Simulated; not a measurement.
The numbers below are computed, except where a source is named.
Mean orbital radii <r> (bohr) of the francium ion Fr2+, [Hg] 6p5, of relativity; Dirac values are averaged over j with weights 2j + 1. Spin-unpolarised spherical Kohn-Sham, PBE, point nucleus unless stated (finite: rms radius 5.6951 fm), a radial shooting solver on a logarithmic mesh with Libxc functionals. A level marked "c x" has the speed of light scaled by that factor and shares open shells by 2j + 1; other Dirac levels either fill j = l - 1/2 first or share by 2j + 1.

| shell | non-rel. |
|---|---|
| 3d | 0.1506 |
| 4s | 0.3940 |
| 4p | 0.3948 |
| 4d | 0.3944 |
| 4f | 0.3897 |
| 5s | 0.8395 |
| 5p | 0.8848 |
| 5d | 1.020 |
| 6s | 1.942 |
| 6p | 2.206 |
| 7s (empty) | 4.401 |
| 5f (empty) | 2.118 |

Give the values at the level "Dirac, c x 5".

Answer. 
shell       Dirac, c x 5  change of magnitude (%)
3d                0.1505                    -0.06
4s                0.3924                    -0.41
4p                0.3940                    -0.21
4d                0.3943                    -0.04
4f                0.3899                    +0.07
5s                0.8363                    -0.38
5p                0.8832                    -0.17
5d                 1.020                    +0.04
6s                 1.934                    -0.37
6p                 2.203                    -0.11
7s (empty)         4.389                    -0.27
5f (empty)         2.138                    +0.95

Run times: of two timed runs behind this, the shorter took 0.18 s of wall time and the longer 0.27 s, on one thread (processor not recorded).
